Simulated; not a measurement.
# Worked example: CH8Si2Te → SiH2(CH3) + SiH3Te

Species: CH8Si2Te `C[SiH2][Te][SiH3]`, singlet; SiH2(CH3), doublet; SiH3Te `[SiH3][Te]`, doublet. 

Shapes, held fixed at every level: PBE0-D4/def2-TZVP. Flexible molecules stand in one conformer, not always the lowest. Programs: an electronic-structure code. The zero-point and thermal change to 298 K, harmonic and unscaled (PBE0-D4/def2-TZVP), is -9.5 kJ/mol.

At CCSD(T)/def2-TZVPP; 1 Eh = 2625.50 kJ/mol:

| species | energy (Eh) |
| --- | --- |
| CH8Si2Te | -888.439761 |
| SiH2(CH3) | -330.037057 |
| SiH3Te | -558.289007 |

Task: Work out ΔH(298 K) of the reaction at this level.

Result: 
1. Products less reactants: (-330.037057) + (-558.289007) − [(-888.439761)] = 0.113697 Eh = +298.5 kJ/mol.
2. With the thermal change: +298.5 + (-9.5) = +289.0 kJ/mol.

Other levels give +184.2 (HF/def2-TZVPP) to +307.8 kJ/mol (MP2/def2-TZVPP). No measured value is set beside it here. Open shells run unrestricted unless RO is named. For atoms past krypton def2 sets carry core potentials with scalar relativity. Correlated rows may include outer-core shells of Te, which these sets cover unevenly.

Cost: 21 timed runs behind this (inputs of 5 to 12 atoms) took 2 s to 4.1 min of wall time each (median 9.5 s), on 2 to 4 threads of AMD EPYC 7R13 (where recorded), plus one NVIDIA H100 GPU for one of the runs. Some hosts and some GPUs were shared with other jobs. The program was a development build.
